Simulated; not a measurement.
Problem. Pu I, 94 electrons, occupied as [Rn] 5f6 7s2 (the NIST ground configuration). Calculated with a radial shooting solver on a logarithmic mesh with Libxc functionals: Dirac Kohn-Sham, PBE, spin-unpolarised, spherical densities, point nucleus; open shells are shared between the two j in proportion to 2j + 1. Some entries of the table are withheld. Estimate them.

| orbital | occ. | eigenvalue (hartree) | <r^2> (bohr^2) | <1/r> (bohr^-1) |
|---|---|---|---|---|
| 1s1/2 | 2 | -4487.202 | 0.0002456 | 128.1 |
| 2s1/2 | 2 | -844.8000 | 0.003608 | 32.51 |
| 2p1/2 | 2 | -814.8772 | 0.002476 | 32.37 |
| 2p3/2 | 4 | -658.1385 | 0.003640 | 23.36 |
| 3s1/2 | 2 | -214.6644 | 0.02336 | 11.79 |
| 3p1/2 | 2 | (1) | 0.02096 | 11.67 |
| 3p3/2 | 4 | (2) | 0.02705 | 9.287 |
| 3d3/2 | 4 | -143.6498 | 0.02024 | 9.191 |
| 3d5/2 | 6 | -136.3759 | 0.02186 | 8.722 |
| 4s1/2 | 2 | -55.33320 | 0.1079 | 5.052 |
| 4p1/2 | 2 | -49.20261 | 0.1074 | 4.934 |
| 4p3/2 | 4 | -39.62964 | 0.1344 | 4.116 |
| 4d3/2 | 4 | -29.95897 | 0.1330 | 3.938 |
| 4d5/2 | 6 | -28.21210 | 0.1415 | 3.773 |
| 4f5/2 | 6 | -15.48993 | 0.1335 | 3.515 |
| 4f7/2 | 8 | -15.02621 | 0.1376 | 3.453 |
| 5s1/2 | 2 | -12.33849 | 0.4577 | 2.255 |
| 5p1/2 | 2 | (3) | (4) | 2.140 |
| 5p3/2 | 4 | (5) | (6) | 1.834 |
| 5d3/2 | 4 | (7) | 0.7792 | 1.612 |
| 5d5/2 | 6 | (8) | 0.8332 | 1.549 |
| 6s1/2 | 2 | -1.79270 | 2.253 | 0.9415 |
| 6p1/2 | 2 | -1.09931 | (9) | 0.8285 |
| 6p3/2 | 4 | -0.73660 | (10) | 0.6952 |
| 7s1/2 | 2 | -0.14227 | 19.33 | 0.3034 |
| 5f5/2 | 2.57143 | -0.09090 | 2.586 | 0.9777 |
| 5f7/2 | 3.42857 | -0.05377 | 2.953 | 0.9402 |

Solution. 
(1) 3p1/2 eigenvalue (hartree): -201.1207
(2) 3p3/2 eigenvalue (hartree): -164.7967
(3) 5p1/2 eigenvalue (hartree): -9.92393
(4) 5p1/2 <r^2> (bohr^2): 0.4953
(5) 5p3/2 eigenvalue (hartree): -7.60066
(6) 5p3/2 <r^2> (bohr^2): 0.6207
(7) 5d3/2 eigenvalue (hartree): -4.08301
(8) 5d5/2 eigenvalue (hartree): -3.73790
(9) 6p1/2 <r^2> (bohr^2): 2.863
(10) 6p3/2 <r^2> (bohr^2): 3.896

The run behind this took 0.31 s of wall time on one thread (processor not recorded).
